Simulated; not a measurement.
One start relaxed at several levels (unnamed code in def2-TZVP with def2 ECPs; PBE unrestricted, r2SCAN unrestricted, B3LYP (VWN5) unrestricted, PBE0 unrestricted): HfCl3(OSiH3), multiplicity 1.

```xyz
9

Hf     0.3335     0.6370     1.2933
Cl     2.0986     1.7306     2.1971
Cl    -0.7753    -0.2312     3.0399
Cl    -1.0303     2.2054     0.3841
O      0.6437    -0.5844    -0.0774
Si    -0.1732    -0.8853    -1.4327
H     -1.4890    -1.3080    -1.0584
H      0.5803    -1.9351    -2.1004
H     -0.1883     0.3710    -2.2455
```
Charge 0, spin multiplicity 1.

Bonds are judged by distance (1.2 times the sum of covalent radii, 1.32 for bridging hydrogen, 1.5 where pieces are held stiffly; atoms across a flat four-ring of two O, N, S or halogen bridges, and doubly bridged s-block atoms, are not joined).

```csv
level,first stationary point,lowering from it (kcal/mol),final structure,point group,O–Si bonds (Å),Cl–Hf bonds (Å),Hf–O bonds (Å),lowest mode (cm⁻¹),"rough cost (core-s, shared machine)"
PBE,very flat minimum (lowest mode 16 cm⁻¹; its symmetry is not resolved),0.0,"lost Hf–Si, centre tetrahedral (bonds: 3 Cl–Hf, 1 Hf–O, 3 H–Si, 1 O–Si)",C3,1.668,2.347,1.915,16,500
r2SCAN,very flat minimum (lowest mode 8i cm⁻¹; its symmetry is not resolved),0.0,"lost Hf–Si, centre tetrahedral (bonds: 3 Cl–Hf, 1 Hf–O, 3 H–Si, 1 O–Si)",C3,1.653,2.341,1.907,8i,900
B3LYP (VWN5),very flat minimum (lowest mode 1 cm⁻¹; its symmetry is not resolved),0.0,"lost Hf–Si, centre tetrahedral (bonds: 3 Cl–Hf, 1 Hf–O, 3 H–Si, 1 O–Si)",C3,1.658,2.354,1.913,1,1000
PBE0,very flat minimum (lowest mode 11 cm⁻¹; its symmetry is not resolved),0.0,"lost Hf–Si, centre tetrahedral (bonds: 3 Cl–Hf, 1 Hf–O, 3 H–Si, 1 O–Si)",C3,1.652,2.336,1.901,11,1000
```

No other multiplicity that converged ends lower. At the end point <S²> = 0.00. Spin–orbit coupling is left out, which matters for heavy atoms.
